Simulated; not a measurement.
PBE against PBE0 for Mo(O)2(OH)2. Each level is taken at its own relaxed geometries (where no basis is named, def2-TZVP with def2 ECPs; DFT functionals carry a dispersion term only where D3 is named).

The structure compared is the lowest at PBE0 among those that both levels reach and that pass the checks made (modes over 15 cm⁻¹, clear bonding, no singlet with degenerate open orbitals and, where defined, T1 under 0.022 for singlets or 0.03 for open shells and <S²> within 0.1 of the pure value). Its geometry at PBE0:

```xyz
7

Mo     0.3658    -0.0032     0.0671
O      1.5008     0.9671    -0.6932
O      1.1404    -0.9901     1.1779
O     -0.4956    -1.0462    -1.2241
H     -0.6548    -1.9880    -1.1197
O     -0.8803     1.0581     0.9716
H     -0.9762     2.0022     0.8204
```
Charge 0, spin multiplicity 1.

```csv
quantity,PBE,r2SCAN,B3LYP (VWN5),PBE0,PBE − PBE0
mean O–H bond of the singlet (Å),0.973,0.964,0.964,0.961,+0.012
shortest O–Mo bond of the singlet (Å),1.701,1.690,1.689,1.676,+0.026
longest O–Mo bond of the singlet (Å),1.892,1.879,1.884,1.870,+0.022
highest mode of the singlet (cm⁻¹),3729,3826,3830,3893,-163
harmonic zero-point energy of the singlet (kcal/mol),19.97,20.47,20.46,20.82,-0.85
```

From some starts the two end differently, for example:
- multiplicity 3: PBE gives same bonds, four-coordinate with largest angles of 129° and 129° (C2 minimum); PBE0 gives same bonds, four-coordinate with largest angles of 120° and 115° (C1 minimum, +74.4 kcal/mol above the structure compared).

Open shells are unrestricted. Singlets are unrestricted at PBE, r2SCAN, B3LYP (VWN5), PBE0. Only some starts were tried; other isomers or loose complexes may lie lower. Multiplicity 5 is left out (unconverged or unlike at the two levels, or too high above the lowest end found). Modes are matched by rank, not by symmetry. The multiplicity alone is fixed; the levels may sit in different spatial states. 

PBE0 is itself an approximate functional, so these are differences between two approximations. Differences are taken before rounding.
Like structures have the same bonds, angles within 12° and torsions within 30°; open shells and d-metal species must also agree within 0.045 Å and 12 % in the top mode, and such a diatomic may not be both longer by over 0.015 Å and stiffer by over 3 % at one level, to screen out the grossest mismatches of electronic state.
Spin–orbit coupling is left out, which matters for heavy atoms.
Bonds are judged by distance (1.2 times the sum of covalent radii, 1.32 for bridging hydrogen, 1.5 where pieces are held stiffly; atoms across a flat four-ring of two O, N, S or halogen bridges, and doubly bridged s-block atoms, are not joined).
